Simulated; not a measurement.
Program: an electronic-structure code. Geometries: PBE0-D4/def2-TZVP. ΔE: electronic, gas phase. CBS: MP2 limit from def2 TZ/QZ plus the TZ coupled-cluster correction, frozen cores. Functionals use def2-TZVPP. Elements past krypton have def2 core potentials. For Sb outer-core shells are correlated without core-valence functions, which leaves a few kJ/mol of doubt a bond. Each species was taken in one conformer, which may not be the lowest.

Consider the formal exchange of groups at the Sb–Al bond: `[F][SbH][AlH2]` + `C=C(N)OC` → `C[O][SbH][F]` + `C=[C](N)[AlH2]`.

`[F][SbH][AlH2]`:

Z-matrix (Å, degrees):
```
Sb
Al 1 2.679
F 1 1.936 2 94.4
H 1 1.724 2 84.3 3 93.8
H 2 1.590 1 117.5 3 -168.4
H 2 1.584 1 121.3 3 12.2
```

`C=C(N)OC`:

```xyz
12

C     0.786   -0.706   -0.873
C    -0.392   -0.287   -0.391
N    -1.631   -0.656   -0.880
O    -0.565    0.599    0.611
C     0.594    1.129    1.206
H     0.809   -1.431   -1.674
H     1.725   -0.322   -0.511
H    -1.623   -1.503   -1.423
H    -2.355   -0.649   -0.178
H     0.254    1.800    1.993
H     1.212    0.336    1.641
H     1.188    1.689    0.478
```

`C[O][SbH][F]`:

Z-matrix (Å, degrees):
```
C
O 1 1.413
H 1 1.094 2 111.5
H 1 1.092 2 107.8 3 119.3
H 1 1.097 2 111.6 3 -121.5
Sb 2 1.935 1 121.0 3 66.8
F 6 1.920 2 97.2 1 -54.0
H 6 1.731 2 94.5 1 37.9
```

`C=[C](N)[AlH2]`:

Z-matrix (Å, degrees):
```
C
C 1 1.348
H 1 1.090 2 122.9
H 1 1.083 2 120.6 3 179.2
N 2 1.380 1 123.0 3 -2.8
Al 2 1.946 1 113.7 3 179.3
H 5 1.004 2 117.8 1 159.5
H 5 1.009 2 117.9 1 16.9
H 6 1.583 2 117.9 1 3.6
H 6 1.592 2 120.2 1 -175.0
```

```tsv
level	ΔE (kJ/mol)
PBE-D4	-16.6
r2SCAN-D4	-18.9
```

Problem. What does CCSD(T)/CBS give? (An estimate is asked.)

Solution. The program gave: -29.3 kJ/mol. The listed levels differ from it by 12.7, 10.4 kJ/mol.

Largest T1 diagnostic among the species: 0.015.

In def2-TZVPP, CCSD(T) changes the Hartree–Fock value by −13.2 kJ/mol (the triples alone add −2.9 kJ/mol) and MP2 changes it by −19.1 kJ/mol. At CCSD(T), def2-SVP lies +28.2 kJ/mol from the extrapolated value and def2-TZVPP +4.5 kJ/mol.

CCSD(T)/CBS has its own doubt, a few kJ/mol and more with outer-core shells, so smaller differences from it don't rank the levels.

Wall times of runs on species here (6 to 12 atoms): PBE-D4/def2-TZVPP single point (4 runs), 1.1 to 3.8 s each; PBE0-D4/def2-TZVPP single point (4 runs), 1.2 to 4 s each; CCSD(T)/def2-SVP single point (4 runs), 1.3 to 9 s each; PBE0-D4/def2-TZVP relaxation (4 runs), 11 to 45 s each; CCSD(T)/def2-TZVPP single point (4 runs), 22 s to 4.1 min each; PBE0-D4/def2-TZVP vibrational analysis (4 runs), 38 s to 3.6 min each. They ran on 2 to 4 threads of various Arm Neoverse and Intel Xeon processors (where recorded). Some hosts were shared, so the times are rough. The program was a development build.
